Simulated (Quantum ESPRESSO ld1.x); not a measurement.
The numbers below are computed, except where a source is named.
All-electron atom: Bk53+ in [Kr] 4d8. Code: ld1.x of Quantum ESPRESSO 7.5. Model: Dirac Kohn-Sham, relativistic LDA (MacDonald-Vosko exchange, VWN5 correlation), spin-unpolarised, spherical densities, point nucleus; open shells fill j = l - 1/2 first.

Normalised radial functions P(r) = r R(r) (large component), r in bohr:

```
   r/bohr * 4d3/2 (the largest magnitude, 2.12, reaches the edge; | marks zero)
 0.001341                             *
 0.001921                             *
 0.002754                             *
 0.003916                             *
 0.005613                             *
 0.008045                             *
  0.01153                             |*
   0.0164                             | *
   0.0235                             |   *
  0.03368                             |      *
   0.0479                             |           *
  0.06865                             |                *
   0.0984                             |              *
    0.141                             | *
   0.2005           *                 |
   0.2874  *                          |
    0.412             *               |
   0.5858                         *   |
   0.8397                             *
```

4d3/2: eigenvalue -3270.4 eV, 1 radial node at r = 0.147 bohr, <r> = 0.287 bohr, 90 % of the charge inside 0.419 bohr.

Cost: the run behind this took 1.1 s of wall time on one thread (processor not recorded).
